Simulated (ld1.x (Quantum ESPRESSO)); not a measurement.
# Building the TM potential for Bk (PBE, scalar-relativistic).

Input for ld1.x (Quantum ESPRESSO) 7.5:

```
&input
   title='Bk', zed=97., rel=1, dft='PBE', iswitch=3,
   config='[Rn] 5f8 6d2 7s1 7p0',
   nld=3, rlderiv=4.50, eminld=-6.0, emaxld=5.0, deld=0.02
 /
 &inputp
   pseudotype=2, tm=.true., lloc=0,
   nlcc=.true., rcore=1.45,
   file_pseudopw='Bk.UPF', file_wfcaegen='ae.wfc', file_wfcncgen='nc.wfc', file_beta='beta', file_chi='chi'
 /
3
6P  2  1   6.00   0.00  2.40  2.40  0.0
6D  3  2   2.00   0.00  4.15  4.15  0.0
6S  1  0   2.00   0.00  1.55  1.55  0.0
 &test
   configts(1)='6s2 6p6 6d2 7s1 7p0'
 /
```

Command:

```bash
ld1.x < Bk.in > Bk.out
```

Resulting log (shortened: banner, matrices, multipoles, cross overlaps and the repeated all-electron block are left out):

```
Program LD1 v.7.5
     --------------------------- All-electron run ----------------------------

     Bk
     scalar relativistic calculation

     atomic number is 97.00
     dft =PBE   lsd =0 sic =0 latt =0  beta=0.20 tr2=1.0E-14
     Exchange-correlation= PBE
                           (   1   4   3   4   0   0   0)
     mesh =1295 r(mesh) =  99.51307 a.u. xmin = -7.00 dx = 0.01250
     1 Ry =  13.60569312 eV, c = 137.03599908

     n l     nl                  e(Ry)          e(Ha)          e(eV)
     1 0     1S 1( 2.00)     -9729.4816     -4864.7408   -132376.3406
     2 0     2S 1( 2.00)     -1857.1461      -928.5731    -25267.7599
     2 1     2P 1( 6.00)     -1509.9089      -754.9544    -20543.3567
     3 0     3S 1( 2.00)      -476.9793      -238.4897     -6489.6341
     3 1     3P 1( 6.00)      -381.8923      -190.9462     -5195.9096
     4 0     4S 1( 2.00)      -125.4493       -62.7246     -1706.8241
     4 1     4P 1( 6.00)       -94.4930       -47.2465     -1285.6431
     3 2     3D 1(10.00)      -306.6575      -153.3288     -4172.2884
     5 0     5S 1( 2.00)       -28.6897       -14.3449      -390.3439
     5 1     5P 1( 6.00)       -18.8806        -9.4403      -256.8842
     4 2     4D 1(10.00)       -65.8617       -32.9309      -896.0943
     6 0     6S 1( 2.00)        -4.2152        -2.1076       -57.3514
     5 2     5D 1(10.00)        -9.2387        -4.6194      -125.6992
     4 3     4F 1(14.00)       -36.3617       -18.1809      -494.7267
     6 1     6P 1( 6.00)        -1.9024        -0.9512       -25.8833
     5 3     5F 1( 8.00)        -0.5060        -0.2530        -6.8849
     6 2     6D 1( 2.00)        -0.1164        -0.0582        -1.5838
     7 0     7S 1( 1.00)        -0.3221        -0.1611        -4.3825
     7 1     7P 1( 0.00)        -0.0787        -0.0394        -1.0714

     final scf error:  4.6E-15 reached in  35 iterations

     Etot =  -64154.385459 Ry,  -32077.192729 Ha, -872864.881045 eV

     Ekin =   77495.041183 Ry,   38747.520591 Ha, 1054373.748889 eV
     Encl = -164267.899541 Ry,  -82133.949770 Ha,-2234978.631110 eV
     Eh   =   23658.370669 Ry,   11829.185335 Ha,  321888.531113 eV
     Exc  =   -1039.897770 Ry,    -519.948885 Ha,  -14148.529937 eV

     normalization and overlap integrals

     s(1S/1S) =  1.000000  <r> =   0.0126  <r2> =    0.0002  r(max) =   0.0074
     s(2S/2S) =  1.000000  <r> =   0.0528  <r2> =    0.0033  r(max) =   0.0445
     s(2P/2P) =  1.000000  <r> =   0.0500  <r2> =    0.0031  r(max) =   0.0388
     s(3S/3S) =  1.000000  <r> =   0.1363  <r2> =    0.0213  r(max) =   0.1256
     s(3P/3P) =  1.000000  <r> =   0.1419  <r2> =    0.0234  r(max) =   0.1304
     s(4S/4S) =  1.000000  <r> =   0.2935  <r2> =    0.0972  r(max) =   0.2795
     s(4P/4P) =  1.000000  <r> =   0.3188  <r2> =    0.1153  r(max) =   0.3013
     s(3D/3D) =  1.000000  <r> =   0.1295  <r2> =    0.0196  r(max) =   0.1068
     s(5S/5S) =  1.000000  <r> =   0.6005  <r2> =    0.4029  r(max) =   0.5771
     s(5P/5P) =  1.000000  <r> =   0.6792  <r2> =    0.5175  r(max) =   0.6378
     s(4D/4D) =  1.000000  <r> =   0.3298  <r2> =    0.1250  r(max) =   0.3051
     s(6S/6S) =  1.000000  <r> =   1.3165  <r2> =    1.9372  r(max) =   1.2066
     s(5D/5D) =  1.000000  <r> =   0.7873  <r2> =    0.7035  r(max) =   0.7138
     s(4F/4F) =  1.000000  <r> =   0.3214  <r2> =    0.1203  r(max) =   0.2626
     s(6P/6P) =  1.000000  <r> =   1.6580  <r2> =    3.1027  r(max) =   1.4554
     s(5F/5F) =  1.000000  <r> =   1.1897  <r2> =    1.7534  r(max) =   0.8939
     s(6D/6D) =  1.000000  <r> =   3.3724  <r2> =   14.2557  r(max) =   2.2542
     s(7S/7S) =  1.000000  <r> =   3.8416  <r2> =   16.8032  r(max) =   3.2391
     s(7P/7P) =  1.000000  <r> =   6.2175  <r2> =   44.9315  r(max) =   4.9545

     ------------------------ End of All-electron run ------------------------

     --------------------- Generating NC pseudopotential ---------------------

      Generating local pot.: lloc=0, matching radius rcloc =   1.5500

      Computing core charge for nlcc:

       r > 1.46 : true rho core
       r < 1.46 : rho core = a sin(br)/r    a=   7.20  b=   1.81

      Integrated core pseudo-charge :   9.26

      Wfc   6P  rcut= 2.400  Using Troullier-Martins method

      Wfc   6D  rcut= 4.159  Using Troullier-Martins method

     ------------------- End of pseudopotential generation -------------------

     Computing logarithmic derivative in   4.51118
     Computing logarithmic derivative in   4.51118
     Computing the partial wave expansion
       no projector for channel:   0
     R is outside the sphere for l=    1 j= 0.00
     R is outside the sphere for l=    2 j= 0.00

     ---------------------- Testing the pseudopotential ----------------------

     Bk
     scalar relativistic calculation

     atomic number is 97.00   valence charge is 11.00
     dft =PBE   lsd =0 sic =0 latt =0  beta=0.20 tr2=1.0E-14
     mesh =1295 r(mesh) =  99.51307 xmin = -7.00 dx = 0.01250

     n l     nl             e AE (Ry)        e PS (Ry)    De AE-PS (Ry)
     1 0     6S   1( 2.00)       -4.21525       -4.21527        0.00002
     2 1     6P   1( 6.00)       -1.90239       -1.90239        0.00000
     3 2     6D   1( 2.00)       -0.11641       -0.11641        0.00000
     2 0     7S   1( 1.00)       -0.32210       -0.33228        0.01017  !
     3 1     7P   1( 0.00)       -0.07875       -0.08070        0.00196

     eps = 7.4E-15  iter = 18

     Etot =  -64154.385459 Ry,  -32077.192729 Ha, -872864.881045 eV
     Etotps =   -84.022127 Ry,     -42.011064 Ha,   -1143.179280 eV

     Ekin =      19.039281 Ry,       9.519640 Ha,     259.042611 eV
     Encl =    -139.562720 Ry,     -69.781360 Ha,   -1898.847540 eV
     Ehrt =      55.012628 Ry,      27.506314 Ha,     748.484935 eV
     Ecxc =     -22.784287 Ry,     -11.392143 Ha,    -309.996015 eV
     (Ecc =     -10.058189 Ry,      -5.029094 Ha,    -136.848631 eV)
     Epseu=       4.272971 Ry,       2.136485 Ha,      58.136730 eV

     ---------------------- End of pseudopotential test ----------------------
```

ld1.x takes every shell without a wave as core, so the model core holds the 7s electrons as well and exchange and correlation see them twice. This cancels in the reference configuration, but the file is broken for other ones, and its errors say nothing about a proper core correction.

Generation and configuration tests took about 3.7 s on one core of a shared server CPU.

Transferability test of the new file with ld1.x, input:

```
&input
   title='Bk', zed=97., rel=1, dft='PBE', iswitch=2,
   config='[Rn] 5f8 6d2 7s1 7p0'
 /
 &test
   file_pseudo='Bk.UPF', nconf=8,
   configts(1)='6s2 6p6 6d2 7s1 7p0',
   configts(2)='6s2 6p6 6d1 7s2 7p0',
   configts(3)='6s2 6p6 6d1 7s1 7p0',
   configts(4)='6s2 6p6 6d1 7s0 7p0',
   configts(5)='6s2 6p6 6d0 7s0 7p0',
   configts(6)='6s2 6p6 6d0 7s2 7p0',
   configts(7)='6s1 6p6 6d1 7s2 7p0',
   configts(8)='6s2 6p6 6d2 7s0 7p0'
 /
```

```bash
ld1.x < Bk.test.in > Bk.test.out
```

Pseudopotential blocks of its output, shortened (energy terms left out; the distinct warnings before each block abridged to one line each):

```
     ---------------------- Testing the pseudopotential ----------------------

     n l     nl             e AE (Ry)        e PS (Ry)    De AE-PS (Ry)
     1 0     6S   1( 2.00)       -4.21525       -4.21527        0.00002
     2 1     6P   1( 6.00)       -1.90239       -1.90239        0.00000
     3 2     6D   1( 2.00)       -0.11641       -0.11641        0.00000
     2 0     7S   1( 1.00)       -0.32210       -0.33228        0.01017  !
     3 1     7P   1( 0.00)       -0.07875       -0.08070        0.00196

     eps = 8.4E-15  iter = 20

     Etot =  -64154.385459 Ry,  -32077.192729 Ha, -872864.881046 eV
     Etotps =   -84.022129 Ry,     -42.011065 Ha,   -1143.179305 eV

     ---------------------- End of pseudopotential test ----------------------

          ---------------------- Testing the pseudopotential ----------------------

     n l     nl             e AE (Ry)        e PS (Ry)    De AE-PS (Ry)
     1 0     6S   1( 2.00)       -4.26894       -4.26237       -0.00657  !
     2 1     6P   1( 6.00)       -1.95055       -1.94510       -0.00545  !
     3 2     6D   1( 1.00)       -0.14029       -0.13634       -0.00395
     2 0     7S   1( 2.00)       -0.33862       -0.34556        0.00694  !
     3 1     7P   1( 0.00)       -0.08141       -0.08180        0.00039

     eps = 9.7E-15  iter = 16

     Etot =  -64154.587481 Ry,  -32077.293741 Ha, -872867.629701 eV
     Etotps =   -84.234905 Ry,     -42.117453 Ha,   -1146.074272 eV
     dEtot_ae =      -0.202022 Ry
     dEtot_ps =      -0.212776 Ry,   Delta E=       0.010754 Ry

     ---------------------- End of pseudopotential test ----------------------

          ---------------------- Testing the pseudopotential ----------------------

     n l     nl             e AE (Ry)        e PS (Ry)    De AE-PS (Ry)
     1 0     6S   1( 2.00)       -4.74725       -4.76147        0.01422  !
     2 1     6P   1( 6.00)       -2.42830       -2.44036        0.01206  !
     3 2     6D   1( 1.00)       -0.57190       -0.58089        0.00898  !
     2 0     7S   1( 1.00)       -0.73741       -0.76152        0.02411  !
     3 1     7P   1( 0.00)       -0.40498       -0.42080        0.01582  !

     eps = 9.2E-15  iter = 10

     Etot =  -64154.054432 Ry,  -32077.027216 Ha, -872860.377202 eV
     Etotps =   -83.686629 Ry,     -41.843315 Ha,   -1138.614597 eV
     dEtot_ae =       0.331026 Ry
     dEtot_ps =       0.335500 Ry,   Delta E=      -0.004473 Ry

     ---------------------- End of pseudopotential test ----------------------

          ---------------------- Testing the pseudopotential ----------------------

     n l     nl             e AE (Ry)        e PS (Ry)    De AE-PS (Ry)
     1 0     6S   1( 2.00)       -5.30475       -5.34778        0.04303  !
     2 1     6P   1( 6.00)       -2.98157       -3.01779        0.03622  !
     3 2     6D   1( 1.00)       -1.06981       -1.09474        0.02493  !
     2 0     7S   1( 0.00)       -1.18532       -1.22960        0.04428  !
     3 1     7P   1( 0.00)       -0.77997       -0.81718        0.03722  !

     eps = 5.4E-15  iter = 15

     Etot =  -64153.097462 Ry,  -32076.548731 Ha, -872847.356955 eV
     Etotps =   -82.694774 Ry,     -41.347387 Ha,   -1125.119719 eV
     dEtot_ae =       1.287997 Ry
     dEtot_ps =       1.327355 Ry,   Delta E=      -0.039358 Ry

     ---------------------- End of pseudopotential test ----------------------

          Warning: n=3, l=2 expected 0 nodes, found 1
     ---------------------- Testing the pseudopotential ----------------------

     n l     nl             e AE (Ry)        e PS (Ry)    De AE-PS (Ry)
     1 0     6S   1( 2.00)       -6.05964       -6.12552        0.06588  !
     2 1     6P   1( 6.00)       -3.71564       -3.77105        0.05541  !
     3 2     6D   1( 0.00)       -1.70854       -1.74379        0.03525  !
     2 0     7S   1( 0.00)       -1.73508       -1.80218        0.06710  !
     3 1     7P   1( 0.00)       -1.23174       -1.30480        0.07306  !

     eps = 7.8E-15  iter = 13

     Etot =  -64151.714468 Ry,  -32075.857234 Ha, -872828.540369 eV
     Etotps =   -81.281402 Ry,     -40.640701 Ha,   -1105.889818 eV
     dEtot_ae =       2.670990 Ry
     dEtot_ps =       2.740727 Ry,   Delta E=      -0.069736 Ry

     ---------------------- End of pseudopotential test ----------------------

          ---------------------- Testing the pseudopotential ----------------------

     n l     nl             e AE (Ry)        e PS (Ry)    De AE-PS (Ry)
     1 0     6S   1( 2.00)       -4.85070       -4.85561        0.00491
     2 1     6P   1( 6.00)       -2.52260       -2.52685        0.00425
     3 2     6D   1( 0.00)       -0.63378       -0.63599        0.00221
     2 0     7S   1( 2.00)       -0.78274       -0.80162        0.01888  !
     3 1     7P   1( 0.00)       -0.43193       -0.44333        0.01140  !

     eps = 9.9E-15  iter = 13

     Etot =  -64154.211601 Ry,  -32077.105801 Ha, -872862.515594 eV
     Etotps =   -83.859954 Ry,     -41.929977 Ha,   -1140.972795 eV
     dEtot_ae =       0.173857 Ry
     dEtot_ps =       0.162175 Ry,   Delta E=       0.011682 Ry

     ---------------------- End of pseudopotential test ----------------------

          ---------------------- Testing the pseudopotential ----------------------

     n l     nl             e AE (Ry)        e PS (Ry)    De AE-PS (Ry)
     1 0     6S   1( 1.00)       -5.09540       -5.16660        0.07121  !
     2 1     6P   1( 6.00)       -2.71649       -2.77059        0.05410  !
     3 2     6D   1( 1.00)       -0.72873       -0.73646        0.00773  !
     2 0     7S   1( 2.00)       -0.83334       -0.86184        0.02850  !
     3 1     7P   1( 0.00)       -0.45379       -0.46883        0.01504  !

     eps = 4.6E-15  iter = 12

     Etot =  -64149.923835 Ry,  -32074.961917 Ha, -872804.177560 eV
     Etotps =   -79.533089 Ry,     -39.766545 Ha,   -1082.102808 eV
     dEtot_ae =       4.461624 Ry
     dEtot_ps =       4.489040 Ry,   Delta E=      -0.027416 Ry

     ---------------------- End of pseudopotential test ----------------------

          ---------------------- Testing the pseudopotential ----------------------

     n l     nl             e AE (Ry)        e PS (Ry)    De AE-PS (Ry)
     1 0     6S   1( 2.00)       -4.65547       -4.67767        0.02219  !
     2 1     6P   1( 6.00)       -2.34410       -2.36297        0.01887  !
     3 2     6D   1( 2.00)       -0.51741       -0.53214        0.01473  !
     2 0     7S   1( 0.00)       -0.69714       -0.72548        0.02834  !
     3 1     7P   1( 0.00)       -0.38159       -0.40088        0.01929  !

     eps = 2.9E-15  iter = 18

     Etot =  -64153.881902 Ry,  -32076.940951 Ha, -872858.029811 eV
     Etotps =   -83.499447 Ry,     -41.749724 Ha,   -1136.067854 eV
     dEtot_ae =       0.503556 Ry
     dEtot_ps =       0.522682 Ry,   Delta E=      -0.019126 Ry

     ---------------------- End of pseudopotential test ----------------------
```
